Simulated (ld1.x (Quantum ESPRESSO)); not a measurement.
**Pseudopotential generation for astatine: PAW, LDA (PZ), scalar-relativistic.**

- Element: At (Z = 85)
- Generator: ld1.x (Quantum ESPRESSO) 7.5
- Type: PAW
- Functional: LDA (PZ)
- Relativity: scalar-relativistic
- Frozen core: [Xe] 4f14 5d10
- Valence charge: 7
- Reference configuration: 6s2 6p3 (charge +2)
- Partial waves: 6s (bound): rcut 1.30, rcutus 1.50 bohr; 6s channel at -1.9 Ry: rcut 1.30, rcutus 1.50 bohr; 6p (bound): rcut 2.10, rcutus 2.30 bohr; 6p channel at -0.5 Ry: rcut 2.10, rcutus 2.30 bohr
- Local potential: all-electron potential smoothed inside 1.70 bohr (lloc = -1)
- Core correction: Bessel-smoothed model core, default radius (core density twice the valence density)
- Augmentation charge: PSQ, radius 1.20 bohr

All-electron outer shells of the reference configuration (LDA (PZ), scalar-relativistic, ld1.x):

| shell | level (eV) | outermost node (bohr) | outermost maximum (bohr) |
| --- | --- | --- | --- |
| 6s | -37.60 | 0.93 | 1.68 |
| 6p | -23.36 | 1.07 | 2.05 |

Question: Does the generator finish with these settings?

Answer: No. ld1.x (Quantum ESPRESSO) 7.5 stopped with "new_paw_hamiltonian: negative rho": the spherical valence density built from the smooth waves and the augmentation charge turned negative at some radius.

Cost: the calculation behind this lasted 0.18 s of wall time on one thread (processor not recorded).
